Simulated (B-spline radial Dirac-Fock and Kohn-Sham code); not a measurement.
# Binding energies of Bh⁹⁹⁺

System: bohrium as Bh⁹⁹⁺, [He] 2s2 2p4 (predicted ground configuration); nuclear rms radius 5.9733 fm (A = 270).

Input of the calculation (task.json; shells as n, l, electrons):

```json
{"items": [{
  "Z": 107,
  "q": 99,
  "cfg": [[1, 0, 2], [2, 0, 2], [2, 1, 4]],
  "A": 270,
  "rrms": 5.9733,
  "do": ["binding"]
}]}
```

Launch: `python xray_run.py task.json out`

Level of theory: relaxed Dirac-Fock hole states (ΔSCF) with Breit and QED corrections and a finite nucleus; an atomic code on a B-spline grid. Electron correlation is not included. Energies are counted from the vacuum level.

All terms are in eV, carry their sign (relaxation lowers the binding energy) and add up to the binding energy; ⟨r⟩ is the mean radius of the orbital in the initial state.

```
 subshell  −ε (Koopmans)  relaxation    Breit  self-energy  vacuum polarisation  binding energy  ⟨r⟩ (bohr)
   K (1s)       183346.8      -26.18  -730.90      -661.67               212.09        182140.2       0.011
  L1 (2s)        45845.0       -2.85   -93.98      -127.66                40.62         45661.2       0.043
L2,3 (2p)        39312.2       -2.99   -92.42       -18.32                 2.74         39201.2       0.046
```

For the deepest level, K (1s), the Breit terms make up -0.401 % of the binding energy, QED -0.247 % and orbital relaxation -0.014 %.

Going to the tabulated ground configuration of the next ion removes an electron from L2,3 (2p), computed at 39201.2 eV. NIST lists 36300 ± 500 eV as the ionisation energy of this species (theoretical), -2901.17 eV from the computed value. Where a p, d or f shell is open in either ion the computed value averages over both j values and all terms, while the table refers to the lowest levels; that difference holds spin-orbit splitting (largest in heavy or highly charged ions), term energies where several electrons share open shells, and correlation, and it can reach 10 % or more.
